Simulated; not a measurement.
Program: an electronic-structure code.

Input file:

```yaml
crystal:
  periodic: [false, false, false]
  atoms:
    - { symbol: B, position_ang: [0.0, 0.0, 0.0] }
    - { symbol: Cl, position_ang: [0.0, 0.0, 2.11] }
    - { symbol: Cl, position_ang: [1.6108, 0.0, -0.93] }
    - { symbol: Cl, position_ang: [-1.6108, 0.0, -0.93] }
    - { symbol: F, position_ang: [0.0, 0.0, 3.91] }
magnetization:
  spin_polarized: true
  initial_magnetization: 1
basis:
  gaussian: { orbitals: def2-SVP }
hamiltonian:
  xc: pbe0
  dispersion: d4
neb:
  order_check: false
  images: 5
  f_tol: 0.03
  max_iterations: 33
  final_atoms:
    - { symbol: B, position_ang: [0.0, 0.0, 0.0] }
    - { symbol: Cl, position_ang: [0.0, 0.0, 2.11] }
    - { symbol: Cl, position_ang: [1.6108, 0.0, -0.93] }
    - { symbol: Cl, position_ang: [-1.6108, 0.0, -0.93] }
    - { symbol: F, position_ang: [0.0, 0.0, 3.91] }
  initial_path:
    images:
      - { positions_ang: [[0.0, 0.0, 0.0], [0.0, 0.0, 2.11], [1.6108, 0.0, -0.93], [-1.6108, 0.0, -0.93], [0.0, 0.0, 3.91]] }
      - { positions_ang: [[0.0, 0.0, 0.0], [0.0, 0.0, 2.11], [1.6108, 0.0, -0.93], [-1.6108, 0.0, -0.93], [0.0, 0.0, 3.91]] }
      - { positions_ang: [[0.0, 0.0, 0.0], [0.0, 0.0, 2.11], [1.6108, 0.0, -0.93], [-1.6108, 0.0, -0.93], [0.0, 0.0, 3.91]] }
      - { positions_ang: [[0.0, 0.0, 0.0], [0.0, 0.0, 2.11], [1.6108, 0.0, -0.93], [-1.6108, 0.0, -0.93], [0.0, 0.0, 3.91]] }
      - { positions_ang: [[0.0, 0.0, 0.0], [0.0, 0.0, 2.11], [1.6108, 0.0, -0.93], [-1.6108, 0.0, -0.93], [0.0, 0.0, 3.91]] }
      - { positions_ang: [[0.0, 0.0, 0.0], [0.0, 0.0, 2.11], [1.6108, 0.0, -0.93], [-1.6108, 0.0, -0.93], [0.0, 0.0, 3.91]] }
      - { positions_ang: [[0.0, 0.0, 0.0], [0.0, 0.0, 2.11], [1.6108, 0.0, -0.93], [-1.6108, 0.0, -0.93], [0.0, 0.0, 3.91]] }
```

Command:

```bash
$ dft run input.yaml --threads 2 --pin off --max-ram 3072MiB --backend cpu --events-out ev --progress --plain --runs-dir out
```

**Question.** What happens?

**Answer.** The input was rejected before any iteration.

```
Error: invalid value for `neb.final_atoms`: is identical to crystal.atoms — the two endpoints must differ for a path to exist
```
